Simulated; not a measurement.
Isomers of C3H10B2, relaxed with PBE0-D4/def2-TZVP; electronic energies, one conformer each and not always the lowest. Functionals use def2-TZVPP; CBS adds triple-zeta CCSD(T) − MP2 to the MP2 limit of def2-TZVPP and def2-QZVPP.

(1) Order them by energy at frozen-core CCSD(T)/CBS, lowest first. (Best estimate.)
A. `BCC(B)C`
B. `BB(C)CC`
C. `BCB(C)C`

(2) How do r2SCAN-D4, B3LYP, B2PLYP, PBE-D4 place them (kJ/mol, against `BCB(C)C`)? (An estimate is asked.)

Results:

(1) C (0.0 kJ/mol), B (91.1 kJ/mol), A (111.9 kJ/mol).

(2) Computed: 
```json
{"isomer": "`BB(C)CC`", "r2SCAN-D4": "92.6", "B3LYP": "86.7", "B2PLYP": "90.7", "PBE-D4": "87.7"}
{"isomer": "`BCC(B)C`", "r2SCAN-D4": "115.1", "B3LYP": "131.5", "B2PLYP": "122.1", "PBE-D4": "103.9"}
```

B3LYP here is the variant with VWN-RPA as its local correlation; programs differ in this.

Wall-clock times of runs on species here: CCSD(T)/def2-TZVPP single point (3 runs), 5.7 to 16 min each. They ran on 4 threads of Arm Neoverse V1 or Intel Xeon Platinum 8488C. Shared hosts; development build.
